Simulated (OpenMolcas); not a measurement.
# Pa4+: ligand-field states by method

Pa4+ with 6 ligands (fluoride) in tetragonal octahedral coordination (D4h) at 2.08 Å, the axial distance 2.142 Å. A charge of +0.333 e stands 2.4 Å behind each ligand. Ligand basis ANO-RCC-VDZP.

* Program: OpenMolcas
* Basis: ANO-RCC-VDZP [8s7p5d3f1g]
* Scalar Hamiltonian: DKH2, point nucleus
* Active space: 1 electron in 7 orbitals (5f)
* State averaging: 2S+1 = 2 odd, 7 roots
* Spin-orbit coupling: state interaction with AMFI integrals over the reference wave functions

I. CASSCF
II. SS-CASPT2, IPEA 0.25 Eh, imaginary shift 0.1 Eh (closed shells correlated: 6s 6p and the ligand valence shells)

Spin-free states (labels of D4, the rotations of D4h) in cm-1, each column counted from its own energy of the first state listed:

| State | Degeneracy | I | II |
| --- | --- | --- | --- |
| 2B1 | 1 | 0 | 0 |
| 2E | 2 | 3483 | 3490 |
| 2B2 | 1 | 3824 | 4160 |
| 2A2 | 1 | 9163 | 9770 |
| 2E | 2 | 10157 | 10500 |

From I to II, I's first state of the same spin (2E) moves from 3483 to 3490 cm-1, by about +12 cm-1.

χT at 300 K: I 0.11, II 0.11 cm3 K/mol.

Over all roots computed the reference weight is 0.71 in II; a low but even weight reflects the number of correlated electrons. Splittings of an f shell from a small cluster at a set distance can be off by tens of per cent, mostly too small (holds for II). The distance lies 6 % under the 2.21 Å that this model takes as the normal distance (a Shannon-type radius plus a fixed donor radius); by an R⁻⁵ law this alone changes a d-shell field by about +35 %. No measured value stands beside these numbers; the geometry was imposed, not optimised, and the real ion may take another.

Of two timed runs behind this (inputs of 7 atoms), the shorter needed 19 s of wall time and the longer 29 s, on one thread of Arm Neoverse V1. Launch command: `OMP_NUM_THREADS=1 MOLCAS_MEM=2457 MOLCAS_PROJECT=a pymolcas a.inp > a.log`. The hosts were shared with other jobs.
